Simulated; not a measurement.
The numbers below are computed, except where a source is named.
Hs2+, configuration [Rn] 5f14 6d4 7s1 7d1 (not the ground configuration).

Level of theory: Dirac Kohn-Sham, PBEsol, spin-unpolarised, spherical densities, finite nucleus; open shells fill j = l - 1/2 first; Fermi nuclear charge, rms radius 5.97 fm (estimated from 0.836 A^(1/3) + 0.57 fm) (a radial shooting solver on a logarithmic mesh with Libxc functionals).

Energy parts (hartree):
total: -42849.9931
kinetic: 58819.8924
electron-nucleus: -116416.1142
Hartree: 15388.3126
exchange-correlation: -642.0840

Orbitals (lengths in bohr, moments of r in powers of bohr; r(max) is where P^2 peaks; r(90%) holds 90 % of the orbital's charge):
orbital  occ.  eigenvalue (hartree)  r(90%)    r(max)      <r>
1s1/2       2             -6373.982  0.0199  0.005813  0.01052
2s1/2       2             -1272.878  0.0695   0.03716  0.04320
2p1/2       2             -1238.121  0.0590   0.02482  0.03387
2p3/2       4             -913.7232  0.0759   0.03612  0.04655
3s1/2       2             -337.9098   0.169    0.1064   0.1139
3p1/2       2             -321.0877   0.161   0.09711   0.1056
3p3/2       4             -243.3255   0.193    0.1191   0.1282
3d3/2       4             -216.8847   0.171   0.09031   0.1095
3d5/2       6             -202.9859   0.179   0.09580   0.1158
4s1/2       2             -94.88979   0.351    0.2356   0.2447
4p1/2       2             -86.76873   0.349    0.2300   0.2405
4p3/2       4             -64.94601   0.407    0.2706   0.2823
4d3/2       4             -52.23889   0.405    0.2567   0.2742
4d5/2       6             -48.57917   0.421    0.2674   0.2856
4f5/2       6             -31.85839   0.405    0.2198   0.2655
4f7/2       8             -30.79872   0.412    0.2244   0.2709
5s1/2       2             -24.17913   0.687    0.4720   0.4881
5p1/2       2             -20.63263   0.707    0.4777   0.4979
5p3/2       4             -14.57266   0.826    0.5557   0.5824
5d3/2       4              -9.39620   0.899    0.5785   0.6225
5d5/2       6              -8.52176   0.938    0.6014   0.6491
5f5/2       6              -2.55407    1.21    0.6645   0.7924
5f7/2       8              -2.38871    1.24    0.6783   0.8128
6s1/2       2              -4.72261    1.45    0.9560    1.027
6p1/2       2              -3.52736    1.58     1.013    1.109
6p3/2       4              -2.39341    1.93     1.214    1.348
6d3/2       4              -1.06692    2.63     1.497    1.774
6d5/2       0              -0.97721    2.78     1.581    1.877
7s1/2       1              -1.00454    3.44     2.189    2.421
7d3/2       1              -0.32494    7.00     4.531    4.916
7d5/2       0              -0.31357    7.22     4.710    5.082

The highest occupied level is 7d3/2 at -8.842 eV. The configuration is held as typed, so some empty levels lie below it. Summed over all electrons, <r^2> = 81.92 bohr^2, which gives a Langevin (diamagnetic) susceptibility term of -64.9 x 10^-6 cm^3/mol.

Timing: the calculation behind this took 0.25 s (wall time) on one thread (processor not recorded).
